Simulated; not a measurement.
A geometry relaxed with PBE0-D4/def2-SVP, charge 0, multiplicity 1:

```xyz
20

H     -0.9587    -3.0503     1.3949
H     -2.6793    -1.5322    -0.7209
H     -0.7888    -3.2289    -0.3697
C      3.5049     0.5647     0.3908
H     -2.5011     0.0640     0.0442
O      0.1956     2.1845     0.0004
In     0.5286     0.2285     0.2437
H     -1.7296     2.5840     0.7387
C     -0.4851    -2.6042     0.4960
H     -2.8456    -1.3655     1.0440
H     -1.6210     2.3937    -1.0322
C     -2.2699    -1.0050     0.1662
H      3.6661     0.9664    -0.6292
H      3.4142     1.4348     1.0700
N     -0.8591    -1.2253     0.3248
O      2.4294    -0.3215     0.4681
H      0.6042    -2.7104     0.6120
H     -0.9630     3.8447    -0.2488
H      4.4281     0.0278     0.6749
C     -1.0700     2.7501    -0.1377
```

Q: Write the SMILES of this molecule.

A: `C[O][In]([O]C)[N](C)C`
